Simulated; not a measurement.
A set of 12 reactions (ligand exchange), with CCSD(T)/CBS values in kJ/mol:

```csv
reaction,ΔE
`B[CH2][GaH2]` + `[CH2]1[NH][AlH]1` → `B[N]1[CH2][AlH]1` + `[CH3][GaH2]`,-100.0
`[CH3][AlH][SiH2][SbH2]` + `[OH][GaH2]` → `[GaH2][O][SbH2]` + `[CH3][AlH][SiH3]`,59.3
`N[SiH](F)F` + CH₃SH → `CS[SiH](N)F` + H–F,88.1
`C[SiH2]C[SiH2]O` + `N[Si](O)(F)F` → `O[SiH2]N[Si](O)(F)F` + `C[SiH2]C`,-66.2
`N[Si](N)(O)[SiH3]` + HCl → `N[Si](N)(O)Cl` + SiH₄,-127.9
`O[SiH2]S[Si](F)(Cl)Cl` + HCl → `F[Si](Cl)(Cl)Cl` + `O[SiH2]S`,-23.9
`[NH2][Sn][F]` + `CNC` → `C[N](C)[Sn][F]` + NH₃,-14.5
`N[SiH](F)[O][SbH2]` + HBr → `N[SiH](F)Br` + `[OH][SbH2]`,34.1
`O[SiH]([AlH2])S` + `OCS` → `[AlH2][O]CS` + `O[SiH2]S`,-164.7
`O[SiH](O)C[SiH](Cl)Cl` + `N[SiH3]` → `[SiH3]N[SiH](Cl)Cl` + `C[SiH](O)O`,-52.1
`C[SiH2][SiH2][SeH]` + `[NH2][AlH2]` → `C[SiH2][NH][AlH2]` + `[SiH3][SeH]`,-51.7
`[CH3][AlH][SiH2][SbH2]` + HCl → `[CH3][AlH][Cl]` + `[SiH3][SbH2]`,-143.4
```

Program: an electronic-structure code. Geometries: PBE0-D4/def2-TZVP. ΔE: electronic, gas phase. CCSD(T)/CBS is the MP2 limit (def2-TZVPP, def2-QZVPP) plus CCSD(T) − MP2 in def2-TZVPP, frozen cores. This one scheme is used for every species. Functionals use def2-TZVPP. B3LYP here is the variant with VWN-RPA as its local correlation; programs differ in this. Elements past krypton have def2 core potentials. For Br, Ga, Sb, Se, Sn outer-core shells are correlated without core-valence functions, which leaves a few kJ/mol of doubt a bond. Scalar relativity is left out up to krypton. One conformer a species, not always the lowest. Close contacts that the SMILES don't draw, and that count in the energies: S···Al 2.49 Å in `O[SiH]([AlH2])S`; S···Al 2.54 Å in `[AlH2][O]CS`.

Problem. Give the mean, mean absolute and largest difference (level minus CCSD(T)/CBS, kJ/mol) for: PBE-D4, r2SCAN-D4, PBE0-D4, B3LYP-D4, ωB97X-V, B2PLYP, PBE, r2SCAN, PBE0, B3LYP, MP2/def2-QZVPP, HF/CBS(def2), MP2/CBS(def2), CCSD/CBS(def2). (Estimate.)

Solution. Computed: 
| level | mean | mean absolute | largest |
| --- | --- | --- | --- |
| PBE-D4 | 7.5 | 11.3 | 23.0 |
| r2SCAN-D4 | 1.1 | 2.5 | 6.0 |
| PBE0-D4 | 5.3 | 8.0 | 15.2 |
| B3LYP-D4 | -1.1 | 3.7 | -10.7 |
| ωB97X-V | -1.1 | 4.0 | -12.3 |
| B2PLYP | -3.9 | 6.8 | -14.9 |
| PBE | 6.0 | 9.8 | 23.3 |
| r2SCAN | 0.6 | 2.7 | 5.4 |
| PBE0 | 3.8 | 6.8 | 15.2 |
| B3LYP | -3.4 | 8.1 | -18.7 |
| MP2/def2-QZVPP | -3.0 | 4.0 | -10.1 |
| HF/CBS(def2) | -12.9 | 24.4 | -53.3 |
| MP2/CBS(def2) | -3.0 | 4.5 | -9.7 |
| CCSD/CBS(def2) | -1.4 | 3.3 | -8.1 |

The largest T1 diagnostic in the set is 0.017, for `C[N](C)[Sn][F]` (customary mark 0.02).

CCSD(T)/CBS is a level of theory with its own doubt, and the functionals carry their triple-zeta basis error, so these figures describe this set and don't rank the functionals.

Wall times of runs on species here (2 to 15 atoms): PBE-D4/def2-TZVPP single point (44 runs), 0.2 to 18 s each on 2 to 4 threads, plus one NVIDIA H100 GPU for 5 of the runs; r2SCAN-D4/def2-TZVPP single point (44 runs), 0.5 to 17 s each on 2 to 4 threads, plus one NVIDIA H100 GPU for 5 of the runs; MP2/def2-QZVPP single point (32 runs), 3.1 to 33 s each on 2 to 4 threads, plus one NVIDIA H100 GPU for 5 of the runs; PBE0-D4/def2-TZVP vibrational analysis (36 runs), 1.2 s to 3.9 min each on 2 to 4 threads. They ran on various AMD EPYC, Arm Neoverse and Intel Xeon processors (where recorded). Some hosts and some GPUs were shared with other jobs. The program was a development build.
